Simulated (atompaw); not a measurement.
Au (Z = 79): PAW (atompaw) pseudisation with PBE, scalar-relativistic reference atom.

Au (Z = 79), PAW, made with atompaw 4.2.0.5 (PBE, scalar-relativistic). Core [Kr] 4d10 4f14, reference 5s2 5p6 5d10 6s0 6p0 (charge +1). Waves: 5s (bound): rc 1.45 bohr; 6s (bound, empty): rc 1.95 bohr; 5p (bound): rc 1.55 bohr; 6p (bound, empty): rc 1.60 bohr; 5d (bound): rc 1.95 bohr; 5d channel at 1.6 Ry: rc 1.95 bohr. Local part: troulliermartins scheme with l = 3 at 1 Ry, radius 1.60 bohr. Core correction: smooth core density matched at 1.40 bohr. Augmentation charge: sinc compensation charge, radius 1.60 bohr; PAW radius 1.95 bohr; waves and projectors: custom polynom vanderbiltortho.

(1) Does this generation succeed?

Results:

(1) No. atompaw 4.2.0.5 stopped with "atompaw: The overlap operator has at least one negative eigenvalue!": the overlap operator built from these waves and projectors is not positive definite.

Timing: the atompaw run behind this lasted 6.2 s of wall time on one thread (processor not recorded).
